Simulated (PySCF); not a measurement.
PySCF input file for BHO, SMILES O=B, CAM-B3LYP/def2-TZVPD. The structure is a stationary point at PBE0-D3(BJ)/def2-TZVPD.

```python
import numpy as np
from pyscf import gto, scf, dft, lo
from pyscf.data import radii
from pyscf.prop.polarizability import rks as pol

mol = gto.M(
    atom='''
    H     0.00000000    0.00000000   -1.77366641
    B     0.00000000    0.00000000   -0.60090782
    O     0.00000000    0.00000000    0.59727569
    ''',
    basis='def2-TZVPD',
    charge=0,
    spin=0,
    symmetry=True,
    symmetry_subgroup='C2v',
    max_memory=1600,
    verbose=4,
)
mf = dft.RKS(mol, xc='cam-b3lyp').density_fit(auxbasis='def2-universal-jkfit')
mf.grids.level = 3
mf.conv_tol = 1e-10
mf.max_cycle = 100
mf.kernel()
mf.analyze()

dm = mf.make_rdm1()
dma, dmb = (dm[0], dm[1]) if dm.ndim == 3 else (dm / 2, dm / 2)
S, Zs, sl = mol.intor('int1e_ovlp'), mol.atom_charges(), mol.aoslice_by_atom()[:, 2:]
def atom_sum(d, blocks=sl):
    return np.array([d[p0:p1].sum() for p0, p1 in blocks])
pop = {'Mulliken': (atom_sum(np.diag(dma @ S)), atom_sum(np.diag(dmb @ S)))}
for name, c in (('lowdin', lo.orth_ao(mol, 'lowdin', pre_orth_ao=None)), ('meta_lowdin', lo.orth_ao(mol, 'meta_lowdin'))):
    c = S @ c
    pop[name] = (atom_sum(np.diag(c.T @ dma @ c)), atom_sum(np.diag(c.T @ dmb @ c)))
orbo = mf.mo_coeff[:, mf.mo_occ > 0]
c = S @ lo.vec_lowdin(lo.iao.iao(mol, orbo), S)
ref = lo.iao.reference_mol(mol).aoslice_by_atom()[:, 2:]
pop['IAO'] = (atom_sum(np.diag(c.T @ dma @ c), ref), atom_sum(np.diag(c.T @ dmb @ c), ref))
for name, (a, b) in pop.items():
    print(name, 'charges', (Zs - a - b).round(4), 'spin', (a - b).round(4))
PS, RS = (dma + dmb) @ S, (dma - dmb) @ S
mayer = np.array([[(PS[a:b, c:d] * PS[c:d, a:b].T + RS[a:b, c:d] * RS[c:d, a:b].T).sum() for c, d in sl] for a, b in sl])
c = S @ lo.orth_ao(mol, 'lowdin', pre_orth_ao=None)
wa, wb = c.T @ dma @ c, c.T @ dmb @ c
wiberg = np.array([[2 * (wa[a:b, e:f]**2 + wb[a:b, e:f]**2).sum() for e, f in sl] for a, b in sl])
for i in range(mol.natm):
    for j in range(i):
        if max(mayer[i, j], wiberg[i, j]) > 0.1:
            print(f'bond order {mol.atom_symbol(j)}{j + 1}-{mol.atom_symbol(i)}{i + 1}: Mayer {mayer[i, j]:.3f}, Wiberg (Lowdin) {wiberg[i, j]:.3f}')
# multipoles about the centre of nuclear charge
Zn = np.array([gto.charge(mol.atom_pure_symbol(i)) for i in range(mol.natm)])
O = Zn @ mol.atom_coords() / Zn.sum()
R = mol.atom_coords() - O
with mol.with_common_orig(O):
    r, rr = mol.intor('int1e_r'), mol.intor('int1e_rr').reshape(3, 3, mol.nao, mol.nao)
dip = (Zs @ R - np.einsum('xij,ij->x', r, dma + dmb)) * 2.541746473
q2 = np.einsum('a,ax,ay->xy', Zs, R, R) - np.einsum('xyij,ij->xy', rr, dma + dmb)
quad = (1.5 * q2 - 0.5 * np.trace(q2) * np.eye(3)) * 1.3450342
print('dipole / D', dip.round(4), 'traceless quadrupole (Buckingham) / D A', quad.round(4))
# charges fitted to the electrostatic potential on shells of 1.4 to 2.0 van der Waals radii
rv = radii.VDW[Zn]
leb = dft.LebedevGrid.MakeAngularGrid(50)[:, :3]
pts = np.vstack([p for s in (1.4, 1.6, 1.8, 2.0) for i in range(mol.natm) for p in [mol.atom_coord(i) + s * rv[i] * leb]
                 for p in [p[(np.linalg.norm(p[:, None] - mol.atom_coords(), axis=2) >= s * rv - 1e-6).all(1)]]])
A = 1 / np.linalg.norm(pts[:, None] - mol.atom_coords(), axis=2)
V = A @ Zs - np.hstack([np.einsum('gij,ij->g', mol.intor('int1e_grids', grids=p), dma + dmb) for p in np.array_split(pts, 40)])
n = mol.natm
esp = np.linalg.solve(np.block([[A.T @ A, np.ones((n, 1))], [np.ones((1, n)), np.zeros((1, 1))]]), np.r_[A.T @ V, mol.charge])[:n]
print('ESP charges', esp.round(4))
p = pol.Polarizability(mf)
p.max_cycle_cphf = 60
try:
    alpha = p.polarizability()
except RuntimeError as err:
    print('polarisability failed:', err)
```

Log of the run:

```
PySCF version 2.14.0

[INPUT] verbose = 4
[INPUT] num. atoms = 3
[INPUT] num. electrons = 14
[INPUT] charge = 0
[INPUT] spin (= nelec alpha-beta = 2S) = 0
[INPUT] symmetry True subgroup C2v
[INPUT] Mole.unit = angstrom
[INPUT] Symbol           X                Y                Z      unit          X                Y                Z       unit  Magmom
[INPUT]  1 H      0.000000000000   0.000000000000  -1.773666410000 AA    0.000000000000   0.000000000000  -3.351743751241 Bohr   0.0
[INPUT]  2 B      0.000000000000   0.000000000000  -0.600907820000 AA    0.000000000000   0.000000000000  -1.135551205909 Bohr   0.0
[INPUT]  3 O      0.000000000000   0.000000000000   0.597275690000 AA    0.000000000000   0.000000000000   1.128687474961 Bohr   0.0

nuclear repulsion = 21.7076461720785
point group symmetry = Coov, use subgroup C2v
symmetry origin: [0.00000000e+00 0.00000000e+00 1.34980446e-09]
symmetry axis x: [1. 0. 0.]
symmetry axis y: [0. 1. 0.]
symmetry axis z: [0. 0. 1.]
num. orbitals of irrep A1 = 40
num. orbitals of irrep A2 = 8
num. orbitals of irrep B1 = 19
num. orbitals of irrep B2 = 19
number of shells = 32
number of NR pGTOs = 118
number of NR cGTOs = 86
basis = def2-TZVPD
ecp = {}


[settings echo left out]
init E= -100.704303631777
HOMO (B2) = -0.515966207795525  LUMO (B1) = -0.0194549572328392  gap/eV = 13.51076
cycle= 1 E= -100.551797937902  delta_E= 0.153  |g|= 0.877  |ddm|= 1.36
HOMO (A1) = -0.254257533887046  LUMO (A1) = 0.0130865217764864  gap/eV = 7.27480
cycle= 2 E= -100.08758632799  delta_E= 0.464  |g|= 1.79  |ddm|=  1.3
HOMO (B2) = -0.430176111532945  LUMO (B1) = 0.0227939212664215  gap/eV = 12.32594
cycle= 3 E= -100.711042158087  delta_E= -0.623  |g|= 0.0311  |ddm|= 0.872
HOMO (B2) = -0.43914222781086  LUMO (B1) = 0.0241901654182243  gap/eV = 12.60792
cycle= 4 E= -100.711341426115  delta_E= -0.000299  |g|= 0.0145  |ddm|= 0.0446
HOMO (B2) = -0.438706537655447  LUMO (A1) = 0.0247919089189814  gap/eV = 12.61244
cycle= 5 E= -100.711387666724  delta_E= -4.62e-05  |g|= 0.00291  |ddm|= 0.0155
HOMO (B2) = -0.439626379523414  LUMO (A1) = 0.0247639801877639  gap/eV = 12.63671
cycle= 6 E= -100.711389651197  delta_E= -1.98e-06  |g|= 0.000489  |ddm|= 0.00323
HOMO (B2) = -0.439601030626061  LUMO (A1) = 0.0247701475392539  gap/eV = 12.63618
cycle= 7 E= -100.711389717516  delta_E= -6.63e-08  |g|= 4.74e-05  |ddm|= 0.00091
HOMO (B1) = -0.439590573761847  LUMO (A1) = 0.0247698717909479  gap/eV = 12.63589
cycle= 8 E= -100.711389719095  delta_E= -1.58e-09  |g|= 1.17e-05  |ddm|= 0.000151
HOMO (B2) = -0.439592515540136  LUMO (A1) = 0.024769802082929  gap/eV = 12.63594
cycle= 9 E= -100.711389719134  delta_E= -3.92e-11  |g|= 1.88e-06  |ddm|= 2.44e-05
HOMO (B2) = -0.439593047530404  LUMO (A1) = 0.0247698113441572  gap/eV = 12.63596
Extra cycle  E= -100.711389719134  delta_E= 7.39e-13  |g|= 2.72e-06  |ddm|= 3.28e-06
converged SCF energy = -100.711389719134
**** SCF Summaries ****
Total Energy =                        -100.711389719133706
Nuclear Repulsion Energy =              21.707646172078462
One-electron Energy =                 -180.150027204536428
Two-electron Energy =                   57.730991313324274
Two-electron Coulomb Energy =           70.693093457621046
DFT Exchange-Correlation Energy =      -12.962102144296772
HOMO-LUMO gap [eV] =                    12.635957006186478
Wave-function symmetry = A1
occupancy for each irrep:     A1   A2   B1   B2
                               5    0    1    1
**** MO energy ****
MO #1 (A1 #1), energy= -19.2097414580135 occ= 2
MO #2 (A1 #2), energy= -6.86339210985671 occ= 2
MO #3 (A1 #3), energy= -1.07691802345463 occ= 2
MO #4 (A1 #4), energy= -0.567056697071639 occ= 2
MO #5 (A1 #5), energy= -0.49412718737284 occ= 2
MO #6 (B1 #1), energy= -0.439593047530405 occ= 2
MO #7 (B2 #1), energy= -0.439593047530404 occ= 2
MO #8 (A1 #6), energy= 0.0247698113441572 occ= 0
MO #9 (B1 #2), energy= 0.0259861585960955 occ= 0
MO #10 (B2 #2), energy= 0.0259861585960963 occ= 0
MO #11 (A1 #7), energy= 0.0546442001935077 occ= 0
MO #12 (A1 #8), energy= 0.102523692045441 occ= 0
MO #13 (B1 #3), energy= 0.104093263465362 occ= 0
MO #14 (B2 #3), energy= 0.10409326346537 occ= 0
MO #15 (A2 #1), energy= 0.149489554980884 occ= 0
MO #16 (A1 #9), energy= 0.149489602639541 occ= 0
MO #17 (A1 #10), energy= 0.171779477677674 occ= 0
MO #18 (B1 #4), energy= 0.178327739918863 occ= 0
MO #19 (B2 #4), energy= 0.178327739918864 occ= 0
MO #20 (A1 #11), energy= 0.209597975017079 occ= 0
MO #21 (A1 #12), energy= 0.23439548384054 occ= 0
MO #22 (B1 #5), energy= 0.268064603102886 occ= 0
MO #23 (B2 #5), energy= 0.268064603102901 occ= 0
MO #24 (A1 #13), energy= 0.322407094776217 occ= 0
MO #25 (B1 #6), energy= 0.344680062933918 occ= 0
MO #26 (B2 #6), energy= 0.344680062933933 occ= 0
MO #27 (A1 #14), energy= 0.43625651018943 occ= 0
MO #28 (A2 #2), energy= 0.473173329130381 occ= 0
MO #29 (A1 #15), energy= 0.473173345766451 occ= 0
MO #30 (A1 #16), energy= 0.522782930685086 occ= 0
MO #31 (A1 #17), energy= 0.55309459256603 occ= 0
MO #32 (B1 #7), energy= 0.566029378692575 occ= 0
MO #33 (B2 #7), energy= 0.566029378692565 occ= 0
MO #34 (A2 #3), energy= 0.604834902088235 occ= 0
MO #35 (A1 #18), energy= 0.604834939985466 occ= 0
MO #36 (B1 #8), energy= 0.716800941487344 occ= 0
MO #37 (B2 #8), energy= 0.716800941487343 occ= 0
MO #38 (A1 #19), energy= 0.736984569886872 occ= 0
MO #39 (B1 #9), energy= 0.87741574629218 occ= 0
MO #40 (B2 #9), energy= 0.877415746292209 occ= 0
MO #41 (A1 #20), energy= 0.880043306808748 occ= 0
MO #42 (A1 #21), energy= 1.06111186497054 occ= 0
MO #43 (B1 #10), energy= 1.11605728616602 occ= 0
MO #44 (B2 #10), energy= 1.11605728616603 occ= 0
MO #45 (A1 #22), energy= 1.11820106571226 occ= 0
MO #46 (A1 #23), energy= 1.28213064119993 occ= 0
MO #47 (A1 #24), energy= 1.42166404907329 occ= 0
MO #48 (A1 #25), energy= 1.63357159703725 occ= 0
MO #49 (A2 #4), energy= 1.63357161240642 occ= 0
MO #50 (B1 #11), energy= 1.76282407411424 occ= 0
MO #51 (B2 #11), energy= 1.76282407411424 occ= 0
MO #52 (B1 #12), energy= 1.78697444276284 occ= 0
MO #53 (B2 #12), energy= 1.78697444276284 occ= 0
MO #54 (B1 #13), energy= 1.90097389349814 occ= 0
MO #55 (B2 #13), energy= 1.90097389349815 occ= 0
MO #56 (A1 #26), energy= 1.93596961113433 occ= 0
MO #57 (A2 #5), energy= 1.95891896850456 occ= 0
MO #58 (A1 #27), energy= 1.95891899256118 occ= 0
MO #59 (A1 #28), energy= 2.13802766164925 occ= 0
MO #60 (A2 #6), energy= 2.13802783165066 occ= 0
MO #61 (A1 #29), energy= 2.24922356473379 occ= 0
MO #62 (B1 #14), energy= 2.43164892123224 occ= 0
MO #63 (B2 #14), energy= 2.43164892123225 occ= 0
MO #64 (A1 #30), energy= 2.67229816817169 occ= 0
MO #65 (B1 #15), energy= 2.75195508100658 occ= 0
MO #66 (B2 #15), energy= 2.75195508100659 occ= 0
MO #67 (A1 #31), energy= 3.25177268165533 occ= 0
MO #68 (B1 #16), energy= 3.28494516663771 occ= 0
MO #69 (B2 #16), energy= 3.28494516663771 occ= 0
MO #70 (A1 #32), energy= 3.37537495752241 occ= 0
MO #71 (A1 #33), energy= 3.62749831313729 occ= 0
MO #72 (A1 #34), energy= 4.44277007387701 occ= 0
MO #73 (B1 #17), energy= 5.22835785774532 occ= 0
MO #74 (B2 #17), energy= 5.22835785774532 occ= 0
MO #75 (A1 #35), energy= 5.48249613818977 occ= 0
MO #76 (A2 #7), energy= 5.48249666851816 occ= 0
MO #77 (B1 #18), energy= 5.87351835245394 occ= 0
MO #78 (B2 #18), energy= 5.87351835245394 occ= 0
MO #79 (A1 #36), energy= 6.29309350459277 occ= 0
MO #80 (A1 #37), energy= 6.51093001940974 occ= 0
MO #81 (A2 #8), energy= 6.51096421891814 occ= 0
MO #82 (B1 #19), energy= 6.88088848358677 occ= 0
MO #83 (B2 #19), energy= 6.88088848358676 occ= 0
MO #84 (A1 #38), energy= 7.28527961860343 occ= 0
MO #85 (A1 #39), energy= 14.8251932274525 occ= 0
MO #86 (A1 #40), energy= 44.0305838342533 occ= 0
 ** Mulliken pop on meta-lowdin orthogonal AOs  **
 ** Mulliken pop  **
pop of  0 H 1s            0.93060
pop of  0 H 2s            0.00555
pop of  0 H 3s            0.00194
pop of  0 H 2px           0.00037
pop of  0 H 2py           0.00037
pop of  0 H 2pz           0.00202
pop of  0 H 3px           0.00062
pop of  0 H 3py           0.00062
pop of  0 H 3pz           0.00034
pop of  1 B 1s            1.99968
pop of  1 B 2s            0.80543
pop of  1 B 3s            0.00782
pop of  1 B 4s            0.00017
pop of  1 B 5s            0.00050
pop of  1 B 6s            0.00002
pop of  1 B 2px           0.48297
pop of  1 B 2py           0.48297
pop of  1 B 2pz           0.85827
pop of  1 B 3px           0.00471
pop of  1 B 3py           0.00471
pop of  1 B 3pz           0.02041
pop of  1 B 4px           0.00012
pop of  1 B 4py           0.00012
pop of  1 B 4pz           0.00282
pop of  1 B 3dxy          0.00000
pop of  1 B 3dyz          0.00264
pop of  1 B 3dz^2         0.00138
pop of  1 B 3dxz          0.00264
pop of  1 B 3dx2-y2       0.00000
pop of  1 B 4dxy          0.00000
pop of  1 B 4dyz          0.00046
pop of  1 B 4dz^2         0.00053
pop of  1 B 4dxz          0.00046
pop of  1 B 4dx2-y2       0.00000
pop of  1 B 5dxy          0.00000
pop of  1 B 5dyz          0.00001
pop of  1 B 5dz^2         0.00019
pop of  1 B 5dxz          0.00001
pop of  1 B 5dx2-y2       0.00000
pop of  1 B 4f-3          0.00000
pop of  1 B 4f-2          0.00000
pop of  1 B 4f-1          0.00024
pop of  1 B 4f+0          0.00309
pop of  1 B 4f+1          0.00024
pop of  1 B 4f+2          0.00000
pop of  1 B 4f+3          0.00000
pop of  2 O 1s            1.99995
pop of  2 O 2s            1.61174
pop of  2 O 3s            0.00676
pop of  2 O 4s            0.00116
pop of  2 O 5s            0.00022
pop of  2 O 6s            0.00013
pop of  2 O 2px           1.50289
pop of  2 O 2py           1.50289
pop of  2 O 2pz           1.72207
pop of  2 O 3px           0.00054
pop of  2 O 3py           0.00054
pop of  2 O 3pz           0.00105
pop of  2 O 4px           0.00037
pop of  2 O 4py           0.00037
pop of  2 O 4pz           0.00066
pop of  2 O 5px           0.00026
pop of  2 O 5py           0.00026
pop of  2 O 5pz           0.00058
pop of  2 O 3dxy          0.00000
pop of  2 O 3dyz          0.00308
pop of  2 O 3dz^2         0.01185
pop of  2 O 3dxz          0.00308
pop of  2 O 3dx2-y2       0.00000
pop of  2 O 4dxy          0.00000
pop of  2 O 4dyz          0.00001
pop of  2 O 4dz^2         0.00208
pop of  2 O 4dxz          0.00001
pop of  2 O 4dx2-y2       0.00000
pop of  2 O 5dxy          0.00000
pop of  2 O 5dyz          0.00049
pop of  2 O 5dz^2         0.00007
pop of  2 O 5dxz          0.00049
pop of  2 O 5dx2-y2       0.00000
pop of  2 O 4f-3          0.00000
pop of  2 O 4f-2          0.00000
pop of  2 O 4f-1          0.00022
pop of  2 O 4f+0          0.00095
pop of  2 O 4f+1          0.00022
pop of  2 O 4f+2          0.00000
pop of  2 O 4f+3          0.00000
 [note: PySCF takes these on meta-Lowdin orbitals]
 ** Mulliken atomic charges  **
charge of    0H =      0.05758
charge of    1B =      0.31740
charge of    2O =     -0.37498
Dipole moment(X, Y, Z, Debye):  0.00000,  0.00000, -2.86217
Mulliken charges [ 0.0451  0.2312 -0.2763] spin [0. 0. 0.]
lowdin charges [ 0.0447 -0.1111  0.0664] spin [0. 0. 0.]
meta_lowdin charges [ 0.0576  0.3174 -0.375 ] spin [0. 0. 0.]
IAO charges [ 0.0466  0.3558 -0.4023] spin [0. 0. 0.]
bond order H1-B2: Mayer 0.994, Wiberg (Lowdin) 0.882
bond order H1-O3: Mayer 0.070, Wiberg (Lowdin) 0.276
bond order B2-O3: Mayer 2.278, Wiberg (Lowdin) 3.213
dipole / D [ 0.      0.     -2.8622] traceless quadrupole (Buckingham) / D A [[-0.1401  0.      0.    ]
 [ 0.     -0.1401  0.    ]
 [ 0.      0.      0.2802]]
ESP charges [ 0.0344  0.4313 -0.4657]
Isotropic polarizability 16.7455587322
Polarizability anisotropy 6.84747020471
```

The run converged.
